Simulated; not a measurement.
An input meant for VCl₃⁻ (charge -1, doublet; scaled by 1.25).

```yaml
crystal:
  periodic: [false, false, false]
  atoms:
    - {symbol: V, position_ang: [0.068884, -0.000718, -0.000021]}
    - {symbol: Cl, position_ang: [-1.084926, 2.326145, 0.029899]}
    - {symbol: Cl, position_ang: [-1.384926, 2.276145, -0.020101]}
    - {symbol: Cl, position_ang: [-1.442876, -2.239093, 0.004268]}
basis:
  gaussian: {orbitals: STO-3G}
total_charge: -1
magnetization: {spin_polarized: true, initial_magnetization: 1}
hamiltonian: {xc: {name: B97M-V}}
output: {forces: true}
```

```sh
$ dft run in.yaml --threads 2 --pin off --events-out ev --progress --plain --max-ram 4352MiB
```

It prints (some lines left out):

```
Functional definition: B97M-V
555 factors; integrals over basis functions are off by at most 1.3e-4 eV
mean field evaluation 1: about -59399.8159 eV, gradient 7.5e1 eV
mean field evaluation 2: about -59481.7451 eV, gradient 9.7e1 eV
mean field evaluation 4: about -59530.3379 eV, gradient 3.0e1 eV
mean field evaluation 8: about -59543.4757 eV, gradient 2.1e0 eV
mean field evaluation 16: about -59542.3905 eV, gradient 1.7e-1 eV
mean field evaluation 32: about -59542.4856 eV, gradient 1.1e-1 eV
mean field evaluation 64: about -59541.2761 eV, gradient 6.0e0 eV
mean field evaluation 96: about -59542.3277 eV, gradient 8.8e-1 eV
mean field evaluation 128: about -59542.3842 eV, gradient 3.4e-1 eV
mean field evaluation 160: about -59542.2882 eV, gradient 2.6e0 eV
a density is far from that of the atoms, so the factors are made again for it
596 factors; integrals over basis functions are off by at most 4.2e-5 eV
mean field -59542.48560791 eV, -2188.1459867443 hartree, gradient 6.6e-8 eV, S^2 1.758482; 0 other end points of the search recorded, 0 dependent functions left out
reference -59542.48563708 eV, -2188.1459878164 hartree; 38, 37 occupied and 7, 8 virtual orbitals, 596 factors
Total energy: -59542.48563708 eV, -2188.1459878164 hartree
Atom 0 at     0.068884    -0.000718    -0.000021 Å, force    -2.438532     0.185460    -0.148808 eV/Å
Atom 1 at    -1.084926     2.326145     0.029899 Å, force 22924.772054  3827.109819  3821.416366 eV/Å
Atom 2 at    -1.384926     2.276145    -0.020101 Å, force -22923.097452 -3828.349502 -3821.273034 eV/Å
Atom 3 at    -1.442876    -2.239093     0.004268 Å, force     0.763930     1.054223     0.005477 eV/Å
Dipole moment:    -0.059300     1.874180     0.024703 e Å
```

(1) Something in this input is off. What?

## Answers

(1) One atom was put on top of another. The calculation finished and met its thresholds. The result belongs to that input, not to the species as meant. The highest occupied level of an anion often lies above zero with these methods, and sets without diffuse functions describe the outer electron poorly. The charge -1 doublet is spin-contaminated (final ⟨S²⟩ up to 1.76, 0.75 for a pure state).

Cost: the calculation behind this (4 atoms in its input) took 88 s (wall time) on 2 threads of AMD EPYC 9R45. The host was shared with other jobs. The program was a development build.
